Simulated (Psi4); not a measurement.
C3H7O2, charge +2, doublet, geometry from GFN2-xTB of the parent state (a state made from the parent by changing its charge; the spin is typed, not shown lowest).

Input for Psi4:
```
memory 2 GB

molecule mol {
2 2
  C     1.990232    0.404673    0.012285
  O     1.123079   -0.622638   -0.398457
  C    -0.167688   -0.238057   -0.674889
  C    -1.053511   -0.054876    0.661831
  O    -2.241623    0.370929    0.357930
  H     2.004153    1.227319   -0.710778
  H     1.693747    0.801510    0.991523
  H     2.981302   -0.037507    0.091200
  H    -0.641156   -1.045567   -1.234945
  H    -0.231553    0.705857   -1.227818
  H    -1.015250   -1.018851    1.206866
  H    -0.457099    0.710468    1.212802
}

set basis 6-31g
set reference uks

energy('pbe0')
print_variables()
```

What does this run give for the nuclear repulsion energy, number of basis functions, <S^2>, total energy?


```
Property                          Value
-------------------------  ------------
nuclear repulsion energy    182.7122 Eh
number of basis functions            59
<S^2>                             0.798
total energy               -267.5302 Eh
```

These values belong to the state on which the SCF converged, which isn't shown to be the lowest.
